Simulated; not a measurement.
Job for In(H)(OH)2(SH2) (H5InO2S), SMILES S.[OH][InH][OH] (of its parts, which are bonded in the computed structure), neutral, multiplicity 1, PBE-D3(BJ)/def2-SVP.

Input:
```yaml
crystal:
  periodic: [false, false, false]
  atoms:
    - {symbol: In, position_ang: [-0.64228906, -0.26282103, -0.00000000]}
    - {symbol: H, position_ang: [-1.40388964, -1.80255904, -0.00000001]}
    - {symbol: O, position_ang: [-0.32623196, 0.96115882, 1.59150276]}
    - {symbol: H, position_ang: [-0.68516701, 0.62509046, 2.42354452]}
    - {symbol: O, position_ang: [-0.32623195, 0.96115882, -1.59150276]}
    - {symbol: H, position_ang: [-0.68516700, 0.62509047, -2.42354453]}
    - {symbol: S, position_ang: [2.24175175, -0.20105802, 0.00000000]}
    - {symbol: H, position_ang: [1.79903548, 0.63449787, 0.98253839]}
    - {symbol: H, position_ang: [1.79903549, 0.63449787, -0.98253838]}
basis:
  gaussian:
    orbitals: def2-SVP
hamiltonian:
  xc: pbe
  dispersion: d3bj
relax: {f_tol: 0.002, max_steps: 200}
```

Log of the run:

```
WARN dft: RAYON_NUM_THREADS=1 ignored (pool sized by the plan → 1); use --threads N
Functional definition: PBE
integrals: 0.04 GiB planned
1097 factors; their error is unknown
mean field: 0.25 GiB planned
mean field evaluation 1: about -20155.7287 eV, gradient 8.5e1 eV
mean field evaluation 2: about -19940.3173 eV, gradient 2.6e2 eV
mean field evaluation 4: about -20168.0925 eV, gradient 2.1e1 eV
mean field evaluation 8: about -20169.5050 eV, gradient 1.9e-1 eV
mean field evaluation 16: about -20169.4739 eV, gradient 1.1e-3 eV
mean field -20169.47387733 eV, -741.2144936313 hartree, gradient 2.4e-5 eV, S^2 0.000000; 0 other end points of the search recorded, 0 dependent functions left out
the calculation of the forces begins
reference -20169.47392474 eV, -741.2144953739 hartree; 29, 29 occupied and 68, 68 virtual orbitals, 1097 factors
relax step   1: F+E_penalty+E_count = -20169.65333282 eV  Δ(F+E_penalty+E_count) = +0.000e0 eV  max|allowed force component| = 3.933e-1 eV/Å  Δτ_max = 0.0000 Å  (30 SCF iters, accepted)
these checks for a lower state are left out or cut short: starts, cluster_reference, orbital_swaps, neighbouring_geometries, increment
integrals: 0.04 GiB planned
1097 factors; their error is unknown
mean field: 0.25 GiB planned
mean field -20169.49795151 eV, -741.2153783414 hartree, gradient 1.9e-5 eV, S^2 0.000000; 0 other end points of the search recorded, 0 dependent functions left out
the calculation of the forces begins
reference -20169.49799858 eV, -741.2153800710 hartree; 29, 29 occupied and 68, 68 virtual orbitals, 1097 factors
relax step   2: F+E_penalty+E_count = -20169.68024715 eV  Δ(F+E_penalty+E_count) = -2.691e-2 eV  max|allowed force component| = 3.125e-1 eV/Å  Δτ_max = 0.1079 Å  (28 SCF iters, accepted)
these checks for a lower state are left out or cut short: starts, cluster_reference, orbital_swaps, neighbouring_geometries, increment
integrals: 0.04 GiB planned
1097 factors; their error is unknown
mean field: 0.25 GiB planned
mean field evaluation 32: about -20169.5041 eV, gradient 1.3e-4 eV
mean field -20169.50409461 eV, -741.2156040960 hartree, gradient 2.1e-5 eV, S^2 0.000000; 0 other end points of the search recorded, 0 dependent functions left out
the calculation of the forces begins
reference -20169.50414137 eV, -741.2156058146 hartree; 29, 29 occupied and 68, 68 virtual orbitals, 1097 factors
relax step   3: F+E_penalty+E_count = -20169.68783274 eV  Δ(F+E_penalty+E_count) = -7.586e-3 eV  max|allowed force component| = 3.130e-1 eV/Å  Δτ_max = 0.1016 Å  (28 SCF iters, accepted)
these checks for a lower state are left out or cut short: starts, cluster_reference, orbital_swaps, neighbouring_geometries, increment
integrals: 0.04 GiB planned
1097 factors; their error is unknown
mean field: 0.25 GiB planned
mean field -20169.50852829 eV, -741.2157670306 hartree, gradient 2.5e-5 eV, S^2 0.000000; 0 other end points of the search recorded, 0 dependent functions left out
the calculation of the forces begins
reference -20169.50857501 eV, -741.2157687477 hartree; 29, 29 occupied and 68, 68 virtual orbitals, 1097 factors
relax step   4: F+E_penalty+E_count = -20169.69204110 eV  Δ(F+E_penalty+E_count) = -4.208e-3 eV  max|allowed force component| = 1.271e-1 eV/Å  Δτ_max = 0.0284 Å  (28 SCF iters, accepted)
these checks for a lower state are left out or cut short: starts, cluster_reference, orbital_swaps, neighbouring_geometries, increment
integrals: 0.04 GiB planned
1097 factors; their error is unknown
mean field: 0.25 GiB planned
mean field -20169.50976595 eV, -741.2158125140 hartree, gradient 2.3e-5 eV, S^2 0.000000; 0 other end points of the search recorded, 0 dependent functions left out
the calculation of the forces begins
reference -20169.50981264 eV, -741.2158142299 hartree; 29, 29 occupied and 68, 68 virtual orbitals, 1097 factors
relax step   5: F+E_penalty+E_count = -20169.69370774 eV  Δ(F+E_penalty+E_count) = -1.667e-3 eV  max|allowed force component| = 3.719e-2 eV/Å  Δτ_max = 0.0169 Å  (28 SCF iters, accepted)
these checks for a lower state are left out or cut short: starts, cluster_reference, orbital_swaps, neighbouring_geometries, increment
integrals: 0.04 GiB planned
1097 factors; their error is unknown
mean field: 0.25 GiB planned
mean field -20169.50987409 eV, -741.2158164881 hartree, gradient 2.3e-5 eV, S^2 0.000000; 0 other end points of the search recorded, 0 dependent functions left out
the calculation of the forces begins
reference -20169.50992076 eV, -741.2158182031 hartree; 29, 29 occupied and 68, 68 virtual orbitals, 1097 factors
relax step   6: F+E_penalty+E_count = -20169.69389023 eV  Δ(F+E_penalty+E_count) = -1.825e-4 eV  max|allowed force component| = 7.330e-3 eV/Å  Δτ_max = 0.0039 Å  (29 SCF iters, accepted)
these checks for a lower state are left out or cut short: starts, cluster_reference, orbital_swaps, neighbouring_geometries, increment
integrals: 0.04 GiB planned
1097 factors; their error is unknown
mean field: 0.25 GiB planned
mean field evaluation 64: about -20169.5098 eV, gradient 2.4e-5 eV
mean field -20169.50979313 eV, -741.2158135127 hartree, gradient 2.2e-5 eV, S^2 0.000000; 0 other end points of the search recorded, 0 dependent functions left out
the calculation of the forces begins
reference -20169.50983978 eV, -741.2158152270 hartree; 29, 29 occupied and 68, 68 virtual orbitals, 1097 factors
relax step   7: F+E_penalty+E_count = -20169.69393023 eV  Δ(F+E_penalty+E_count) = -4.000e-5 eV  max|allowed force component| = 9.533e-3 eV/Å  Δτ_max = 0.0071 Å  (29 SCF iters, accepted)
these checks for a lower state are left out or cut short: starts, cluster_reference, orbital_swaps, neighbouring_geometries, increment
integrals: 0.04 GiB planned
1097 factors; their error is unknown
mean field: 0.25 GiB planned
mean field -20169.50979584 eV, -741.2158136125 hartree, gradient 2.0e-5 eV, S^2 0.000000; 0 other end points of the search recorded, 0 dependent functions left out
the calculation of the forces begins
reference -20169.50984249 eV, -741.2158153266 hartree; 29, 29 occupied and 68, 68 virtual orbitals, 1097 factors
relax step   8: F+E_penalty+E_count = -20169.69395513 eV  Δ(F+E_penalty+E_count) = -2.490e-5 eV  max|allowed force component| = 2.555e-3 eV/Å  Δτ_max = 0.0023 Å  (23 SCF iters, accepted)
these checks for a lower state are left out or cut short: starts, cluster_reference, orbital_swaps, neighbouring_geometries, increment
integrals: 0.04 GiB planned
1097 factors; their error is unknown
mean field: 0.25 GiB planned
mean field -20169.50979792 eV, -741.2158136887 hartree, gradient 2.1e-5 eV, S^2 0.000000; 0 other end points of the search recorded, 0 dependent functions left out
the calculation of the forces begins
reference -20169.50984456 eV, -741.2158154029 hartree; 29, 29 occupied and 68, 68 virtual orbitals, 1097 factors
relax step   9: F+E_penalty+E_count = -20169.69395589 eV  Δ(F+E_penalty+E_count) = -7.656e-7 eV  max|allowed force component| = 8.464e-4 eV/Å  Δτ_max = 0.0002 Å  (19 SCF iters, accepted)
integrals: 0.04 GiB planned
1097 factors; their error is unknown
mean field: 0.25 GiB planned
mean field evaluation 96: about -20169.5098 eV, gradient 4.1e-3 eV
mean field -20169.50979792 eV, -741.2158136887 hartree, gradient 2.1e-5 eV, S^2 0.000000; 1 other end points of the search recorded, 0 dependent functions left out
the calculation of the forces begins
reference -20169.50984456 eV, -741.2158154029 hartree; 29, 29 occupied and 68, 68 virtual orbitals, 1097 factors
Total energy: -20169.69400254 eV, -741.2225830836 hartree
Atom 0 at    -0.619214    -0.297170    -0.000000 Å, force     0.000846    -0.000614    -0.000000 eV/Å
Atom 1 at    -1.453442    -1.804488    -0.000000 Å, force    -0.000091     0.000177     0.000000 eV/Å
Atom 2 at    -0.269120     0.985619     1.571297 Å, force    -0.000323     0.000115    -0.000344 eV/Å
Atom 3 at    -0.521955     0.591628     2.427955 Å, force     0.000068     0.000198     0.000255 eV/Å
Atom 4 at    -0.269120     0.985619    -1.571297 Å, force    -0.000323     0.000115     0.000344 eV/Å
Atom 5 at    -0.521955     0.591628    -2.427955 Å, force     0.000068     0.000198    -0.000255 eV/Å
Atom 6 at     2.207828    -0.146450     0.000000 Å, force    -0.000315    -0.000167    -0.000000 eV/Å
Atom 7 at     1.608912     0.634335     0.984449 Å, force     0.000035    -0.000012     0.000115 eV/Å
Atom 8 at     1.608912     0.634335    -0.984449 Å, force     0.000035    -0.000012    -0.000115 eV/Å
Dipole moment:    -0.166163    -0.464565    -0.000000 e Å
```

Self-consistency was reached.

Cost: around 25 core-seconds (rough).
